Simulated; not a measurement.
Polarisability of the radium ion Ra2+, [Rn], at imaginary frequency. Method: scalar-relativistic Kohn-Sham, LB94 model potential, spin-unpolarised, spherical densities, finite nucleus; Fermi nuclear charge, rms radius 5.7211 fm; computed with a radial shooting solver on a logarithmic mesh with Libxc functionals. Response by self-consistent Sternheimer equations with the Hartree and adiabatic LDA kernel, the relativistic mass of each level held fixed and spin-orbit coupling left out.

w (hartree),alpha1(iw) (bohr^3),alpha2(iw) (bohr^5)
0.00266,13.64,66.21
0.0143,13.64,66.19
0.0360,13.61,66.10
0.0697,13.53,65.80
0.118,13.34,65.05
0.186,12.92,63.42
0.280,12.12,60.24
0.413,10.76,54.63
0.605,8.789,45.95
0.892,6.426,34.61
1.35,4.158,22.59
2.12,2.388,12.37
3.59,1.186,5.466
6.94,0.4500,1.782
17.5,0.1050,0.3252

Static values: alpha1 = 13.64 bohr^3 (2.021 angstrom^3; uncoupled 23.24), alpha2 = 66.21 bohr^5, alpha3 = 625.8 bohr^7. C6 = 121.7, C8 = 3081, triple-dipole C9 = 1185 atomic units. One-pole (London) frequency 4 C6 / (3 alpha1^2) = 0.872 hartree, against 1.270 for minus the highest occupied eigenvalue.

Timing: the run behind this needed 0.74 s of wall time on one thread (processor not recorded).
